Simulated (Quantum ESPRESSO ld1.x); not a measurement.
The protactinium ion Pa75+, configuration [Ne] 3s2 3p4. Calculated with ld1.x of Quantum ESPRESSO 7.5: scalar-relativistic Kohn-Sham, PBE, spin-unpolarised, spherical densities, point nucleus.

Normalised radial functions P(r) = r R(r), r in bohr:

```
   r/bohr * 3s, o 3p (the largest magnitude, 2.86, reaches the edge; | marks zero, & curves that meet)
 0.001788                             |o      *
 0.002462                             |o       *
  0.00339                             |o        *
 0.004669                             | o        *
 0.006429                             |   o      *
 0.008854                             |     o  *
  0.01229                             |    *   o
  0.01693                            *|            o
  0.02331                    *        |               o
   0.0321             *               |                o
  0.04421             *               |            o
  0.06088                       *     | o
  0.08384               o             |           *
   0.1155   o                         |                          *
    0.159   o                         |                         *
    0.219               o             |             *
    0.304                         o   |  *
   0.4186                             &
```

3s: eigenvalue -10987.3 eV, 2 radial nodes at r = 0.0159, 0.0682 bohr, <r> = 0.141 bohr, 90 % of the charge inside 0.206 bohr. 3p: eigenvalue -9984.6 eV, 1 radial node at r = 0.0641 bohr, <r> = 0.142 bohr, 90 % of the charge inside 0.211 bohr.

The calculation behind this needed 0.62 s of wall time on one thread (processor not recorded).
